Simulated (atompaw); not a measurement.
## Building the PAW (atompaw) potential for protactinium (Pa) (PBE, scalar-relativistic).

protactinium, PAW, made with atompaw 4.2.0.5 (PBE, scalar-relativistic). Core [Xe] 4f14 5d10, reference 5f2 6s2 6p6 6d1.5 7s1.5 7p0. Waves: 6s (bound): rc 2.30 bohr; 7s (bound): rc 3.00 bohr; 6p (bound): rc 2.30 bohr; 7p (bound, empty): rc 3.00 bohr; 6d (bound): rc 3.00 bohr; 6d channel at 1.5 Ry: rc 3.00 bohr; 5f (bound): rc 3.00 bohr; 5f channel at 0.2 Ry: rc 1.80 bohr. Local part: troulliermartins scheme with l = 4 at -0.5 Ry, radius 2.10 bohr. Core correction: smooth core density matched at 2.80 bohr. Augmentation charge: besselshape compensation charge, radius 2.75 bohr; PAW radius 3.00 bohr; waves and projectors: modrrkj vanderbiltortho.

**Question.** Does this generation succeed?

**Answer.** No. atompaw 4.2.0.5 stopped with "atompaw: The overlap operator has at least one negative eigenvalue!": the overlap operator built from these waves and projectors is not positive definite.

The atompaw run behind this lasted 9.4 s of wall time on one thread (processor not recorded).
